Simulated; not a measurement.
## MP2, SCS-MP2 and SOS-MP2 from spin components

System: CHO$_{2}$, charge +1, singlet, at a GFN2-xTB geometry. Level: MP2/def2-TZVP. Sums are taken with unrounded values, so a last digit can differ.

The program was given this input:
Input:
```yaml
crystal:
  periodic: [false, false, false]
  atoms:
    - {symbol: O, position_ang: [1.21306943, -0.14410509, -0.06170642]}
    - {symbol: C, position_ang: [0.10887143, -0.00061822, -0.02177577]}
    - {symbol: O, position_ang: [-1.06740096, 0.07785148, 0.11883730]}
    - {symbol: H, position_ang: [-1.81857638, 0.53373819, -0.32639241]}
basis:
  gaussian:
    orbitals: def2-TZVP
total_charge: 1
magnetization: {spin_polarized: false}
correlation: {method: mp2}
```

It gave an SCF energy of -187.930262 Eh, a same-spin correlation energy of -0.154534 Eh and an opposite-spin one of -0.433037 Eh.

Work out the MP2, SCS-MP2 (6/5 and 1/3) and SOS-MP2 (1.3 and 0) correlation and total energies.

MP2: -0.433037 + (-0.154534) = -0.587571 Eh, total -188.517832 Eh, as the program printed. SCS-MP2: 1.2 × (-0.433037) + (-0.154534)/3 = -0.571156 Eh, total -188.501417 Eh. SOS-MP2: 1.3 × (-0.433037) = -0.562948 Eh, total -188.493210 Eh. Opposite spins carry 74 % of the MP2 correlation; same-spin pairs are already kept apart by exchange.
